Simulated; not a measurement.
Species: Mo2+. Configuration: [Kr] 4d4. Calculated with a radial shooting solver on a logarithmic mesh with Libxc functionals: scalar-relativistic Kohn-Sham, SCAN, spin-polarised, spherical densities, finite nucleus; open shells are filled with parallel spins first (spin-orbit coupling, left out, can overturn this in heavy ions); meta-GGA in the generalised Kohn-Sham scheme; Fermi nuclear charge, rms radius 4.4091 fm.

Unscreened Slater integrals over Kohn-Sham orbitals (cm^-1). They are taken over the spin-up orbitals.

integral,value
"F0(4d,4d)",116800
"F2(4d,4d)",58511
"F4(4d,4d)",38122
"F0(4d,4p)",133540
"F2(4d,4p)",64740
"G1(4d,4p)",80082
"G3(4d,4p)",48739
"F0(4d,4s)",137940
"G2(4d,4s)",56962
"F0(4d,3d)",158700
"F2(4d,3d)",27123
"F4(4d,3d)",11463
"G0(4d,3d)",8635.4
"G2(4d,3d)",9632.2
"G4(4d,3d)",7226.4
"F0(4p,4p)",160180
"F2(4p,4p)",84491
"F0(4p,4s)",168070
"G1(4p,4s)",114180
"F0(4p,3d)",207550
"F2(4p,3d)",47027
"G1(4p,3d)",14916
"G3(4p,3d)",14369
"F0(4s,4s)",177420
"F0(4s,3d)",226050
"G2(4s,3d)",18093
"F0(3d,3d)",481610
"F2(3d,3d)",237260
"F4(3d,3d)",150750

Derived for the open shells (J is the average intra-shell exchange parameter used in DFT+U). 4d: Racah B = F2/49 - 5 F4/441 = 761.9 cm^-1, C = 35 F4/441 = 3026 cm^-1, C/B = 3.97, F4/F2 = 0.652, J = (F2 + F4)/14 = 6902 cm^-1.

Run time: the calculation behind this took 0.21 s of wall time on one thread of AMD EPYC 7R43. The host was shared, so the time is rough.
